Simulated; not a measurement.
Nudged elastic band run: CH$_{6}$GaP

The input (input.yaml):

```yaml
crystal:
  periodic: [false, false, false]
  atoms:
    - { symbol: C, position_ang: [-0.796408, 1.230745, -0.610184] }
    - { symbol: Ga, position_ang: [0.58283, -0.181885, -0.44653] }
    - { symbol: P, position_ang: [1.021303, -1.186233, 1.618508] }
    - { symbol: H, position_ang: [-0.298378, 2.204058, -0.760302] }
    - { symbol: H, position_ang: [-1.429173, 1.05109, -1.494484] }
    - { symbol: H, position_ang: [-1.436935, 1.29918, 0.281031] }
    - { symbol: H, position_ang: [1.518673, -0.55135, -1.663328] }
    - { symbol: H, position_ang: [1.188974, -2.505367, 1.097628] }
    - { symbol: H, position_ang: [-0.350887, -1.360239, 1.977671] }
basis:
  gaussian: { orbitals: def2-SVP }
hamiltonian:
  xc: b3lyp
  dispersion: d4
neb:
  order_check: false
  images: 5
  f_tol: 0.05
  max_iterations: 60
  final_atoms:
    - { symbol: C, position_ang: [-1.14590262, 1.4011413, -0.81218389] }
    - { symbol: Ga, position_ang: [-0.17017846, -0.11572556, -1.81910549] }
    - { symbol: P, position_ang: [1.05279546, -1.22828388, 0.80290166] }
    - { symbol: H, position_ang: [-0.43522393, 2.06781753, -0.28930513] }
    - { symbol: H, position_ang: [-1.73122912, 2.01980391, -1.51665738] }
    - { symbol: H, position_ang: [-1.844765, 1.00477826, -0.0521834] }
    - { symbol: H, position_ang: [2.43141569, -1.51410271, 0.58047982] }
    - { symbol: H, position_ang: [0.65892533, -2.59567051, 0.89141412] }
    - { symbol: H, position_ang: [1.18416165, -1.03975933, 2.2146497] }
  initial_path:
    images:
      - { positions_ang: [[-0.796408, 1.230745, -0.610184], [0.58283, -0.181885, -0.44653], [1.021303, -1.186233, 1.618508], [-0.298378, 2.204058, -0.760302], [-1.429173, 1.05109, -1.494484], [-1.436935, 1.29918, 0.281031], [1.518673, -0.55135, -1.663328], [1.188974, -2.505367, 1.097628], [-0.350887, -1.360239, 1.977671]] }
      - { positions_ang: [[-0.84693595, 1.22666423, -0.62018462], [0.61814709, -0.1247062, -0.52406855], [1.11058683, -1.30823887, 1.40963189], [-0.41584882, 2.22625425, -0.70851665], [-1.47338017, 1.06262658, -1.50831521], [-1.48315862, 1.20528077, 0.26535306], [1.68777171, -0.69791483, -1.24546662], [0.83289642, -2.42869796, 0.96968549], [-0.03007948, -1.16126896, 1.96189122]] }
      - { positions_ang: [[-0.89746391, 1.22258346, -0.63018525], [0.65346418, -0.06752741, -0.60160711], [1.19987067, -1.43024474, 1.20075577], [-0.53331965, 2.2484505, -0.6567313], [-1.51758734, 1.07416315, -1.52214642], [-1.52938225, 1.11138153, 0.24967512], [1.85687041, -0.84447966, -0.82760523], [0.47681884, -2.35202893, 0.84174298], [0.29072804, -0.96229892, 1.94611145]] }
      - { positions_ang: [[-0.94799186, 1.21850269, -0.64018587], [0.68878127, -0.01034861, -0.67914566], [1.2891545, -1.55225061, 0.99187966], [-0.65079047, 2.27064676, -0.60494595], [-1.56179451, 1.08569973, -1.53597763], [-1.57560587, 1.0174823, 0.23399718], [2.02596912, -0.99104448, -0.40974385], [0.12074126, -2.27535989, 0.71380046], [0.61153556, -0.76332888, 1.93033167]] }
      - { positions_ang: [[-1.01396211, 1.27938223, -0.69751854], [0.40246136, -0.04547426, -1.05913227], [1.21036815, -1.4442617, 0.92888699], [-0.57893496, 2.20303701, -0.49973235], [-1.61827271, 1.39706779, -1.52953755], [-1.66532558, 1.01324762, 0.13860365], [2.16111797, -1.16539723, -0.07966929], [0.30013595, -2.3821301, 0.77300502], [0.80241093, -0.85547236, 2.02510435]] }
      - { positions_ang: [[-1.07993237, 1.34026176, -0.75485121], [0.11614145, -0.08059991, -1.43911888], [1.13158181, -1.33627279, 0.86589433], [-0.50707944, 2.13542727, -0.39451874], [-1.67475091, 1.70843585, -1.52309747], [-1.75504529, 1.00901294, 0.04321012], [2.29626683, -1.33974997, 0.25040527], [0.47953064, -2.4889003, 0.83220957], [0.99328629, -0.94761585, 2.11987702]] }
      - { positions_ang: [[-1.14590262, 1.4011413, -0.81218389], [-0.17017846, -0.11572556, -1.81910549], [1.05279546, -1.22828388, 0.80290166], [-0.43522393, 2.06781753, -0.28930513], [-1.73122912, 2.01980391, -1.51665738], [-1.844765, 1.00477826, -0.0521834], [2.43141569, -1.51410271, 0.58047982], [0.65892533, -2.59567051, 0.89141412], [1.18416165, -1.03975933, 2.2146497]] }
```

Launched with:

```bash
$ dft run input.yaml --threads 2 --pin off --max-ram 3072MiB --backend cpu --events-out ev --progress --plain --runs-dir out
```

Output, in part (warnings, iteration lines, the closing report on the highest movable image, with atoms numbered from 0):

```
NEB end point (image 0): max|allowed force component| = 1.412e-2 eV/Å (the criterion of neb.relax_end_points is 1.000e-2)
NEB end point (image 6): max|allowed force component| = 1.577e-2 eV/Å (the criterion of neb.relax_end_points is 1.000e-2)
NEB iter   1: max|band force component| = 6.511e0 eV/Å  barrier→ = 3.6128 eV  barrier← = 2.8243 eV  Δτ_max = 0.1921 Å  (186 SCF iters)
NEB iter   2: max|band force component| = 2.705e0 eV/Å  barrier→ = 2.8153 eV  barrier← = 2.0268 eV  Δτ_max = 0.1987 Å  (146 SCF iters)
NEB iter   3: max|band force component| = 1.649e0 eV/Å  barrier→ = 2.7815 eV  barrier← = 1.9930 eV  Δτ_max = 0.1664 Å  (144 SCF iters)
NEB iter   4: max|band force component| = 1.749e0 eV/Å  barrier→ = 2.5406 eV  barrier← = 1.7521 eV  Δτ_max = 0.1986 Å  (135 SCF iters)
NEB iter   5: max|band force component| = 1.028e0 eV/Å  barrier→ = 2.1502 eV  barrier← = 1.3616 eV  Δτ_max = 0.2000 Å  (138 SCF iters)
NEB iter   6: max|band force component| = 1.028e0 eV/Å  barrier→ = 1.7547 eV  barrier← = 0.9661 eV  Δτ_max = 0.1707 Å  (137 SCF iters)
NEB iter   7: max|band force component| = 1.466e0 eV/Å  barrier→ = 1.5680 eV  barrier← = 0.7795 eV  Δτ_max = 0.0863 Å  (136 SCF iters)
NEB iter   8: max|band force component| = 1.902e0 eV/Å  barrier→ = 1.4483 eV  barrier← = 0.6597 eV  CI = image 2  Δτ_max = 0.1672 Å  (128 SCF iters)
NEB iter   9: max|band force component| = 1.741e0 eV/Å  barrier→ = 1.9480 eV  barrier← = 1.1594 eV  CI = image 2  Δτ_max = 0.2000 Å  (130 SCF iters)
NEB iter  10: max|band force component| = 1.571e0 eV/Å  barrier→ = 2.2174 eV  barrier← = 1.4288 eV  CI = image 2  Δτ_max = 0.1989 Å  (131 SCF iters)
NEB iter  11: max|band force component| = 1.119e0 eV/Å  barrier→ = 2.3850 eV  barrier← = 1.5964 eV  CI = image 2  Δτ_max = 0.1979 Å  (127 SCF iters)
NEB iter  12: max|band force component| = 1.067e0 eV/Å  barrier→ = 2.4111 eV  barrier← = 1.6226 eV  CI = image 2  Δτ_max = 0.2000 Å  (130 SCF iters)
NEB iter  13: max|band force component| = 5.903e-1 eV/Å  barrier→ = 2.3664 eV  barrier← = 1.5779 eV  CI = image 2  Δτ_max = 0.1986 Å  (132 SCF iters)
NEB iter  14: max|band force component| = 2.170e-1 eV/Å  barrier→ = 2.3164 eV  barrier← = 1.5279 eV  CI = image 2  Δτ_max = 0.0794 Å  (130 SCF iters)
NEB iter  15: max|band force component| = 1.368e-1 eV/Å  barrier→ = 2.3051 eV  barrier← = 1.5165 eV  CI = image 2  Δτ_max = 0.0738 Å  (121 SCF iters)
NEB iter  16: max|band force component| = 1.097e-1 eV/Å  barrier→ = 2.3039 eV  barrier← = 1.5153 eV  CI = image 2  Δτ_max = 0.0826 Å  (124 SCF iters)
NEB iter  17: max|band force component| = 6.313e-2 eV/Å  barrier→ = 2.3031 eV  barrier← = 1.5146 eV  CI = image 2  Δτ_max = 0.0448 Å  (125 SCF iters)
NEB iter  18: max|band force component| = 3.579e-2 eV/Å  barrier→ = 2.3027 eV  barrier← = 1.5142 eV  CI = image 2  Δτ_max = 0.0000 Å  (247 SCF iters)
Total energy: -62791.23895989 eV, -2307.5354703456 hartree
Atom 0 at    -0.867359     0.987456    -0.586260 Å, force     0.032996    -0.031189     0.003022 eV/Å
Atom 1 at     0.700360    -0.047724    -1.222600 Å, force    -0.018694     0.015025    -0.022432 eV/Å
Atom 2 at     1.232807    -1.267467     1.318276 Å, force     0.010550    -0.006506    -0.001768 eV/Å
Atom 3 at    -0.516529     1.748373     0.128183 Å, force     0.002471     0.007767     0.003905 eV/Å
Atom 4 at    -1.379992     1.475321    -1.425869 Å, force    -0.011566     0.008006    -0.003790 eV/Å
Atom 5 at    -1.555194     0.307616    -0.061967 Å, force    -0.014586     0.004940    -0.000097 eV/Å
Atom 6 at     1.886139    -0.965595    -0.774896 Å, force     0.002997    -0.001192     0.024365 eV/Å
Atom 7 at     0.114053    -2.019976     0.817590 Å, force    -0.002584     0.000857    -0.000947 eV/Å
Atom 8 at     0.385713    -0.218004     1.807553 Å, force    -0.001585     0.002292    -0.002258 eV/Å
Dipole moment:    -0.318844     0.327895    -0.324369 e Å
```

The run converged. Beside the main top the profile has a ripple of under 15 meV (maxima at images 2, 5), which may be a very shallow well or noise. Neighbouring images differ by up to 2.3 eV, so the band resolves the path poorly. A vibrational analysis at the climbing image gives one clearly imaginary mode, 881i cm⁻¹: a first-order saddle point. The orbitals stay closed-shell, which can raise the energy where a bond breaks towards radicals; this wasn't checked here.

Final band (atoms are numbered from 1 in the order of the input):

```
image  path coordinate (Å)  energy (kcal/mol)  Ga2–P3 (Å)  Ga2–H7 (Å)  P3–H7 (Å)
    0                 0.00                0.0        2.34        1.58       3.38
    1                 1.75                1.1        2.35        1.57       3.34
    2                 3.50               53.1        2.87        1.56       2.21
    3                 4.72               20.6        3.69        2.60       1.44
    4                 5.94               20.7        3.90        3.24       1.43
    5                 7.16               20.8        2.98        3.78       1.41
    6                 8.38               18.2        3.10        3.81       1.43
```

The run took 2.4 min on 2 threads of Intel(R) Xeon(R) Platinum 8488C (Sapphire Rapids) (shared host), peak memory 0.22 GiB.
